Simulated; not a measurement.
The numbers below are computed, except where a source is named.
Species: Nb V. Configuration: [Kr] 5p1 (not the ground configuration).

Code: a radial shooting solver on a logarithmic mesh with Libxc functionals. Model: scalar-relativistic Kohn-Sham, HCTH/407, spin-unpolarised, spherical densities, finite nucleus; Fermi nuclear charge, rms radius 4.324 fm.

Energy parts (eV):
total: -103903.920
kinetic: 106972.628
electron-nucleus: -248351.635
Hartree: 40729.049
exchange-correlation: -3253.963

Orbitals (lengths in bohr, moments of r in powers of bohr; <r^-3> diverges for s and p1/2; r(max) is where P^2 peaks):
orbital  occ.  eigenvalue (eV)      <r>   <1/r>   r(max)  <r^-3>
1s          2        -18855.18  0.03611   42.37  0.02351       -
2s          2        -2689.256   0.1581   9.525   0.1332       -
2p          6        -2409.061   0.1377   9.274   0.1064    2347
3s          2        -494.7720   0.4426   3.258   0.3954       -
3p          6        -402.9303   0.4448   3.098   0.3889   385.9
3d         10        -252.6773   0.4308   2.866   0.3334   51.01
4s          2        -109.8121    1.123   1.209    1.020       -
4p          6         -84.7457    1.228   1.090    1.098   58.91
4d          0         -48.1935    1.538  0.8505    1.310   5.343
5s          0         -37.4878    2.566  0.5134    2.401       -
5p          1         -30.7533    2.903  0.4513    2.715   11.74

The highest occupied level is 5p at -30.753 eV. The configuration is held as typed, so some empty levels lie below it. The electron density at the nucleus is 8.39e+04 e/bohr^3 (large components only).

The run behind this took 0.14 s of wall time on one thread (processor not recorded).
